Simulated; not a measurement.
C2H9NOSi (`CN(C)[SiH2]O`). Charge 0, multiplicity 1.

```xyz
14

C    -0.505   -1.403    0.556
N     0.187   -0.288   -0.043
C     0.388   -0.424   -1.464
Si    0.441    1.170    0.808
O    -0.869    2.150    1.039
H    -1.522   -1.524    0.157
H     0.036   -2.341    0.374
H    -0.585   -1.268    1.637
H     0.949    0.428   -1.854
H    -0.561   -0.489   -2.015
H     0.961   -1.333   -1.692
H     1.479    1.901    0.034
H     0.844    0.841    2.194
H    -1.244    2.579    0.269
```

(1) List the harmonic frequencies (cm⁻¹, unscaled) at PBE0-D4/def2-TZVP. (Best estimate.)

(2) Is this a minimum?

(3) Give the ideal-gas thermochemistry at 298.15 K and 1 bar (rigid rotor, harmonic oscillator; point group C1, symmetry number 1).

(4) And at 400, 500, 600, 800 and 1000 K?

Answers

(1) Computed: 58, 122, 213, 227, 243, 283, 334, 378, 629, 671, 792, 848, 900, 931, 934, 1038, 1094, 1121, 1171, 1243, 1337, 1442, 1469, 1470, 1479, 1502, 1525, 2210, 2253, 2984, 2992, 3030, 3040, 3114, 3117, 3922.

(2) Yes, all 36 modes are real.

(3) Zero-point energy 299.7 kJ/mol; H(298) − E = 322.6 kJ/mol; entropy 355.9 J/(mol·K), of which translation 165.1, rotation 111.2, vibration 79.5; G(298) − E = 216.5 kJ/mol. Modes under 100 cm⁻¹ are hindered rotations or soft bends, so the harmonic entropy is rough.

(4) 
```tsv
T (K)	H − E (kJ/mol)	S (J/mol/K)	G − E (kJ/mol)
400	336.2	394.8	178.3
500	352.1	430.2	137.0
600	370.2	463.1	92.3
800	411.7	522.6	-6.4
1000	458.6	574.9	-116.3
```

Wall times of runs on this molecule (14 atoms): PBE0-D4/def2-TZVP relaxation, 63 s; PBE0-D4/def2-TZVP vibrational analysis, 4 min. They ran on 4 threads of AMD EPYC 7R13. The hosts were shared, and the program was a development build.
